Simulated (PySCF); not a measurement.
In(Cl)2(Me)(SH2) (CH5Cl2InS), SMILES S.[CH3][In]([Cl])[Cl] (of its parts, which are bonded in the computed structure), neutral, multiplicity 1.

Coordinates come from a B3LYP-D3(BJ)/def2-SVP optimisation. The structure was generated by enumeration; whether it is a known compound was not checked. The def2 effective core potentials stand for the cores of In; spin–orbit coupling is left out.

Level of theory: TDA-PBE/def2-SVPD in PySCF.

Vertical excitations. Isolated molecule, no solvent.

Computed lowest excited states:
```
state  energy (eV)  λ (nm)      f                                                           main pairs
-----  -----------  ------  -----  -------------------------------------------------------------------
S1            4.85     256  0.025                                     HOMO−1→LUMO 75 %, HOMO→LUMO 21 %
S2            4.94     251  0.017                                     HOMO−2→LUMO 66 %, HOMO→LUMO 19 %
S3            4.97     250  0.053  HOMO→LUMO 47 %, HOMO−2→LUMO 21 %, HOMO−1→LUMO 18 %, HOMO−4→LUMO 9 %
S4            5.02     247  0.048                                                     HOMO−3→LUMO 86 %
S5            5.42     229  0.003                                                     HOMO→LUMO+1 94 %
S6            5.50     226  0.001                                                   HOMO−1→LUMO+1 97 %
S7            5.65     219  0.002                                 HOMO−2→LUMO+1 49 %, HOMO→LUMO+2 48 %
S8            5.66     219  0.009                                 HOMO→LUMO+2 48 %, HOMO−2→LUMO+1 45 %
S9            5.68     218  0.001                                                   HOMO−3→LUMO+1 97 %
S10           5.73     216  0.004                                                   HOMO−1→LUMO+2 98 %
T1            4.39     283      0                                                       HOMO→LUMO 95 %
T2            4.56     272      0                                                     HOMO−1→LUMO 96 %
T3            4.71     264      0                                                     HOMO−2→LUMO 93 %
T4            4.73     262      0                                                     HOMO−3→LUMO 93 %
```
Triplets are in the Tamm–Dancoff approximation.
